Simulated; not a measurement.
Results of a calculation; reference values are marked as such.
Species: Cm IV. Configuration: [Rn] 5f6.5 7s0.5 (fractional occupations, a model configuration).

Code: a radial shooting solver on a logarithmic mesh with Libxc functionals. Model: non-relativistic Kohn-Sham, PBEsol, spin-polarised, spherical densities, point nucleus; open shells are filled with parallel spins first (spin-orbit coupling, left out, can overturn this in heavy ions); relativity is left out, which matters for an element this heavy.

Energy parts (eV):
total: -772531.63
kinetic: 772371.27
electron-nucleus: -1830132.50
Hartree: 297759.98
exchange-correlation: -12530.39

Orbitals (lengths in bohr, moments of r in powers of bohr; r(max) is where P^2 peaks):
orbital  occ.  eigenvalue (eV)   <1/r>       <r^4>   r(max)      <r>
1s up       1        -109748.6   95.42   2.762e-07  0.01046  0.01575
1s down     1        -109748.6   95.42   2.762e-07  0.01046  0.01575
2s up       1        -19225.77   22.67  0.00004292  0.05652  0.06581
2s down     1        -19225.67   22.67  0.00004291  0.05652  0.06581
2p up       3        -18630.74   22.72  0.00002653  0.04371  0.05546
2p down     3        -18630.68   22.72  0.00002653  0.04371  0.05546
3s up       1        -4935.273   8.960    0.001362   0.1524   0.1633
3s down     1        -4934.136   8.960    0.001362   0.1524   0.1633
3p up       3        -4641.160   8.928    0.001176   0.1426   0.1547
3p down     3        -4640.110   8.929    0.001176   0.1426   0.1547
3d up       5        -4091.085   8.885   0.0007435   0.1109   0.1338
3d down     5        -4090.301   8.885   0.0007433   0.1109   0.1338
4s up       1        -1293.935   4.092     0.02556   0.3305   0.3459
4s down     1        -1293.433   4.092     0.02552   0.3305   0.3459
4p up       3        -1156.124   4.019     0.02603   0.3267   0.3445
4p down     3        -1155.593   4.019     0.02599   0.3267   0.3445
4d up       5        -898.4856   3.875     0.02643   0.3135   0.3390
4d down     5        -897.8659   3.876     0.02637   0.3135   0.3390
4f up       7        -539.8573   3.655     0.02535   0.2635   0.3225
4f down     7        -538.9313   3.655     0.02524   0.2636   0.3224
5s up       1        -307.4980   1.927      0.4294   0.6719   0.7053
5s down     1        -303.6520   1.933      0.4256   0.6706   0.7035
5p up       3        -252.6284   1.839      0.5118   0.6900   0.7322
5p down     3        -248.6220   1.845      0.5074   0.6885   0.7303
5d up       5        -155.8230   1.643      0.7995   0.7344   0.8041
5d down     5        -151.5271   1.649      0.7972   0.7322   0.8023
5f up     6.5         -43.4717   1.205       3.520   0.8721    1.082
5f down     0         -39.2726   1.192       3.974   0.8698    1.102
6s up       1         -66.4188  0.8392       9.872    1.419    1.540
6s down     1         -63.6854  0.8230       10.50    1.434    1.564
6p up       3         -50.3253  0.7536       15.21    1.540    1.703
6p down     3         -48.1028  0.7363       16.33    1.562    1.733
7s up     0.5         -21.4948  0.3683       231.6    3.190    3.418
7s down     0         -20.4517  0.3675       234.2    3.230    3.431

The highest occupied level is 7s up at -21.495 eV. The configuration is held as typed, so some empty levels lie below it. Virial ratio -V/T = 2.00021. Spin moment in Bohr magnetons: 7. The electron density at the nucleus is 6.392e+05 e/bohr^3. Summed over all electrons, <r^2> = 57.20 bohr^2, which gives a Langevin (diamagnetic) susceptibility term of -45.3 x 10^-6 cm^3/mol.

Timing: the calculation behind this needed 0.36 s of wall time on one thread (processor not recorded).
